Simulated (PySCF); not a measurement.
**The 8-electron isoelectronic series, non-relativistic**

Calculated with PySCF 2.14 from differences of total energies of unrestricted determinants, without spin-orbit coupling. Each ion has its own even-tempered basis scaled to its charge (17s10p5d5f4g for the first); frozen: nothing. Ionisation energies in eV.

```tsv
ion	configuration	UHF	LDA	PBE	PBE0	r2SCAN	MP2 (all electrons)	NIST (with spin-orbit, Breit and QED)
Pb⁷⁴⁺	[He] 2s2 2p4 (3P)	20026.1	20016.7	20028.9	20028.7	20031.5	20027.7	20380 ± 90 (t)
Po⁷⁶⁺	[He] 2s2 2p4 (3P)	21084.2	21074.4	21087.0	21086.8	21089.6	21085.8	21470 ± 110 (t)
Ra⁸⁰⁺	[He] 2s2 2p4 (3P)	23281.9	23271.4	23284.8	23284.5	23287.6	23283.5	23750 ± 150 (t)
Th⁸²⁺	[He] 2s2 2p4 (3P)	24421.6	24410.8	24424.5	24424.2	24427.4	24423.2	24940 ± 170 (t)
U⁸⁴⁺	[He] 2s2 2p4 (3P)	25588.5	25577.3	25591.4	25591.2	25594.3	25590.1	26150 ± 200 (t)
Pu⁸⁶⁺	[He] 2s2 2p4 (3P)	26782.6	26771.1	26785.5	26785.3	26788.5	26784.2	27400 ± 240 (t)
Cm⁸⁸⁺	[He] 2s2 2p4 (3P)	28004.0	27992.1	28006.9	28006.6	28009.9	28005.6	28700 ± 300 (t)
Cf⁹⁰⁺	[He] 2s2 2p4 (3P)	29252.5	29240.2	29255.4	29255.2	29258.6	29254.1	30000 ± 300 (t)
Fm⁹²⁺	[He] 2s2 2p4 (3P)	30528.3	30515.6	30531.2	30530.9	30534.4	30529.9	31300 ± 400 (t)
```

Task: Interpolate the row of Rn⁷⁸⁺.

Result: configuration [He] 2s2 2p4 (3P); UHF 22169.4; LDA 22159.3; PBE 22172.3; PBE0 22172.1; r2SCAN 22175.0; MP2 (all electrons) 22171.0; NIST (with spin-orbit, Breit and QED) 22600 ± 120 (t).

Each ion has its own basis, so a series isn't perfectly smooth.

NIST values marked (s) are semi-empirical, (t) theoretical. Open shells are high-spin determinants of the terms that Hund's rules give; for the heavier ions, far from LS coupling, these are not the ground levels.

All relativistic terms are absent from the calculated values; where these lie close to NIST, scalar and spin-orbit shifts of opposite sign can cancel.
